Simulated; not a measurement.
Exchange energies: the exact (Fock) value of the Kohn-Sham orbitals and density-functional approximations, as 100 (|E| - |E exact|)/|E exact|, negative where the magnitude is too small. Species: Br2+ [Ar] 3d10 4s2 4p3; I2+ [Kr] 4d10 5s2 5p3; Rn [Rn]; Cr [Ar] 3d5 4s1. Method: non-relativistic Kohn-Sham, PBE, spin-polarised, spherical densities, point nucleus; computed with a radial shooting solver on a logarithmic mesh with Libxc functionals. Every spin shell is full or empty, so the densities are truly spherical. Functionals are evaluated on that one density, not self-consistently.

| functional | Br2+ | I2+ | Rn | Cr |
|---|---|---|---|---|
| exact (hartree) | -88.9945 | -173.382 | -387.363 | -47.6304 |
| LDA | -5.57 | -4.76 | -3.72 | -6.43 |
| B88 | +0.11 | +0.01 | +0.02 | +0.34 |
| PBE | -0.37 | -0.44 | -0.38 | -0.17 |
| PW91 | +0.06 | -0.02 | 0.00 | +0.27 |
| WC | -0.94 | -0.85 | -0.64 | -0.95 |
| B86b | +0.11 | -0.02 | -0.05 | +0.39 |
| G96 | +0.37 | +0.34 | +0.43 | +0.51 |
| APBE | +0.48 | +0.28 | +0.19 | +0.83 |
| MS2 | -0.38 | -0.61 | -0.70 | +0.10 |

Run times: 4 timed runs behind this took 0.16 to 0.27 s of wall time each, on one thread (processor not recorded).
